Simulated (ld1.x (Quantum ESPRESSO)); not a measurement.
**rhodium: PAW pseudisation with PBE, scalar-relativistic reference atom.**

ld1.x (Quantum ESPRESSO) 7.5 input, shortened:

```
&input
   title='Rh', zed=45., rel=1, dft='PBE', iswitch=3,
   config='[Kr] 4d6 4f-2 5s0 5p0'
 /
 &inputp
   pseudotype=3, lpaw=.true., tm=.true., lloc=-1, rcloc=1.30,
   nlcc=.true., new_core_ps=.true.,
   which_augfun='BESSEL', rmatch_augfun=1.30
 /
7
5S  1  0   0.00   0.00  1.55  1.75  0.0
5S  1  0   0.00  -1.45  1.55  1.75  0.0
4P  2  1   6.00   0.00  1.35  1.65  0.0
5P  3  1   0.00   0.00  1.35  1.65  0.0
4D  3  2   6.00   0.00  1.70  2.05  0.0
4D  3  2   0.00  -2.50  1.70  2.05  0.0
4F  4  3  -2.00   0.30  1.50  2.10  0.0
 &test
   configts(1)='4p6 4d6 5s0 5p0'
 /
```

All-electron outer shells of the reference configuration (PBE, scalar-relativistic, ld1.x):

```
shell  level (eV)  outermost node (bohr)  outermost maximum (bohr)
   4s     -118.54                   0.47                      0.88
   4p      -86.07                   0.47                      0.94
   4d      -39.51                   0.46                      1.11
   5s      -29.68                   1.16                      2.24
   5p      -22.63                   1.29                      2.60
```

Task: Is the overlap operator S = 1 + Σ q|β⟩⟨β| positive definite (Bessel basis up to 400 Ry)?

Result: No: its lowest eigenvalue is -0.022, in the p channel, so the generalised eigenproblem breaks down once the basis is large enough.

Its largest configuration-test error is -30 meV (4p6 4d8 5s0 5p0). 3 of 7 tests not solved or not reliable. Not counted: 4p6 4d8 5s1 5p0 (solver errors, printed error -3.2 eV); 4p6 4d7 5s2 5p0 (solver errors, printed error -13.9 eV); 4p5 4d8 5s1 5p0 (solver errors, printed error -3.8 eV).

The ghost test of this file was not conclusive. Its overlap operator is not positive definite in a basis up to 400 Ry (lowest eigenvalue s -0.01, p -0.02), so the file is unfit for use: the generalised eigenproblem breaks down once the basis is large enough, and its test numbers describe a broken file.

The calculation behind this took 4.5 s of wall time on one thread (processor not recorded).
